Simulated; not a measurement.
Values are calculated unless marked as measured or tabulated.
Exchange energies: the exact (Fock) value of the Kohn-Sham orbitals and density-functional approximations, in hartree. Species: N6+ 1s1; Sr+ [Kr] 5s1; Rb+ [Kr]; In3+ [Kr] 4d10; Ra+ [Rn] 7s1. Level of theory: non-relativistic Kohn-Sham, exchange-only PBE, spin-polarised, spherical densities, point nucleus (a radial shooting solver on a logarithmic mesh with Libxc functionals). Every spin shell is full or empty, so the densities are truly spherical. Functionals are evaluated on that one density, not self-consistently.

functional       N6+       Sr+       Rb+      In3+       Ra+
exact       -2.18107  -101.742  -97.6778  -153.107  -401.166
LDA          -1.8714   -96.215   -92.324   -145.55   -386.37
B88          -2.1632   -101.80   -97.732   -153.10   -401.25
PBEsol       -2.0439   -99.208   -95.227   -149.56   -394.06
RPBE         -2.1735   -101.56   -97.508   -152.71   -400.08
PW91         -2.1433   -101.75   -97.689   -153.04   -401.18
PW86         -2.1748   -101.74   -97.685   -152.77   -399.32
G96          -2.1731   -102.07   -97.996   -153.59   -402.88
r2SCAN       -2.1818   -101.70   -97.657   -152.94   -400.22
MVS          -2.1819   -101.77   -97.727   -153.22   -401.27

Cost: 5 timed runs behind this took 0.05 to 0.27 s of wall time each (median 0.16 s), on one thread (processor not recorded).
